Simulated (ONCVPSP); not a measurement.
# copper: excitation energies, all-electron against ONCV

| Item | Value |
| --- | --- |
| Element | copper |
| Generator | ONCVPSP 4.0.1 |
| Type | optimised norm-conserving Vanderbilt (ONCV) |
| Functional | PBEsol |
| Relativity | fully relativistic |
| Frozen core | [Ne] |
| Valence charge | 19 |
| Reference configuration | 3s2 3p6 3d10 4s1 |
| Partial waves | 3s+4s: rc 0.95 bohr, ncon 4, nbas 8, qcut 14.6 1/bohr, 2 projectors; 3p: rc 1.05 bohr, ncon 3, nbas 6, qcut 11.4 1/bohr, 2 projectors, debl 3.3 Ha; 3d: rc 1.20 bohr, ncon 5, nbas 10, qcut 11.2 1/bohr, 2 projectors, debl 3.9 Ha |
| Local potential | polynomial inside 0.80 bohr (lpopt 5, dvloc0 3 Ha) |
| Core correction | Teter function, fcfact 5.75, rcfact 1.6 |

Open shells are filled in proportion to 2j + 1.

Energies are relative to the spin-unpolarised reference configuration 3s2 3p6 3d10 4s1; without spin polarisation the order of configurations can differ from experiment. Not all tests gave a result: 1 of 4 tests not solved or not reliable.

```json
{"valence configuration": "3s2 3p6 3d10 4s0", "charge": "+1", "ΔE all-electron (eV)": "8.106", "error AE − PS (meV)": "+4.6"}
{"valence configuration": "3s2 3p6 3d9 4s0", "charge": "+2", "ΔE all-electron (eV)": "29.421", "error AE − PS (meV)": "+3.3"}
{"valence configuration": "3s2 3p6 3d9 4s2", "charge": "0", "ΔE all-electron (eV)": "1.988", "error AE − PS (meV)": "+10"}
```

Run time: the ONCVPSP run behind this took 5.3 s of wall time on one thread (processor not recorded).
